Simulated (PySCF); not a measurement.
# Field gradients at the hydrogen positions

C6H14OSSi.
SMILES with atom numbers: `[CH3:1][CH:2]([CH3:3])/[C:4]([SiH3:5])=[CH:6]/[S@:7]([CH3:8])=[O:9]` (hydrogens: H10, H11, H12 on C1; H13 on C2; H14, H15, H16 on C3; H17, H18, H19 on Si5; H20 on C6; H21, H22, H23 on C8)

Structure used (GFN2-xTB), in Å, numbered top down from 1:
```xyz
23
C6H14OSSi angstrom
C     -1.8028   -1.0211    1.0676
C     -1.3312   -0.7177   -0.3539
C     -2.3903    0.0582   -1.1347
C     -0.0347    0.0454   -0.3356
Si     0.0682    1.7880    0.4460
C      1.0401   -0.5191   -0.8596
S      2.5981    0.3588   -0.8909
C      3.3213   -0.5144    0.5721
O      2.2229    1.7073   -0.4070
H     -2.7239   -1.5996    1.0383
H     -1.0496   -1.5975    1.6013
H     -1.9859   -0.1014    1.6141
H     -1.1671   -1.6764   -0.8664
H     -3.3068   -0.5247   -1.2011
H     -2.0372    0.2653   -2.1426
H     -2.6095    1.0012   -0.6443
H      0.8936    1.7729    1.6547
H      0.1146    2.8387   -0.5605
H     -1.2835    1.9738    1.0383
H      1.0794   -1.4915   -1.3295
H      3.4421   -1.5618    0.3205
H      2.6519   -0.3918    1.4155
H      4.2855   -0.0657    0.7866
```

Level: PBE0/pcSseg-1 (PySCF, non-relativistic); Q(2H) = 0.00286 b; rigid geometry, the same for H and D, with no vibrational averaging.

Question: Rank these positions by the coupling χzz of a deuteron there, largest first.
A. H13 (methine hydrogen)
B. H20 (vinylic hydrogen)
C. H19 (Si–H hydrogen)
D. H12 (methyl hydrogen)
E. H17 (Si–H hydrogen)

Answer: B (220 kHz), D (211 kHz), A (193 kHz), E (111 kHz), C (98 kHz).

What are Vzz, η and χzz (234.96 MHz × Q × Vzz) at all hydrogens?

```tsv
atom	bonded to	bond length (Å)	Vzz (au)	η	χzz (kHz)
H10	C1	1.088	0.3153	0.02	212
H11	C1	1.088	0.3144	0.02	211
H12	C1	1.085	0.3135	0.02	211
H13	C2	1.099	0.2867	0.03	193
H14	C3	1.088	0.3153	0.02	212
H15	C3	1.088	0.3138	0.02	211
H16	C3	1.085	0.3143	0.02	211
H17	Si5	1.464	0.1659	0.06	111
H18	Si5	1.456	0.1709	0.05	115
H19	Si5	1.487	0.1458	0.04	98
H20	C6	1.081	0.3277	0.09	220
H21	C8	1.084	0.3189	0.05	214
H22	C8	1.084	0.3163	0.03	213
H23	C8	1.085	0.3164	0.04	213
```

Average by the element that carries the hydrogen.

on C: 211 kHz over 11 positions, mean bond length 1.087 Å; on Si: 108 kHz over 3 positions, mean bond length 1.469 Å.

How does χzz go with the bond length over the 11 C–H bonds?

A straight-line fit has a slope of -13.2 kHz for each 0.01 Å, with a correlation coefficient of -0.95, over lengths from 1.081 to 1.099 Å. The longer bonds have the smaller couplings here.

Geometry: GFN2-xTB, one conformer, isolated molecule. GFN2-xTB bond lengths can be off by several hundredths of an ångström, more for odd bonds, and the gradients follow them. With a basis this small, the couplings can be 20 % off.

These values come from a run that also computed NMR shieldings. The run took 2.2 min wall (grids of density and orbitals included) on one thread of an Arm Neoverse N1, no GPU, shared host with 64 logical CPUs at a one-minute load of 59, and the process peaked at 1.1 GiB of memory.
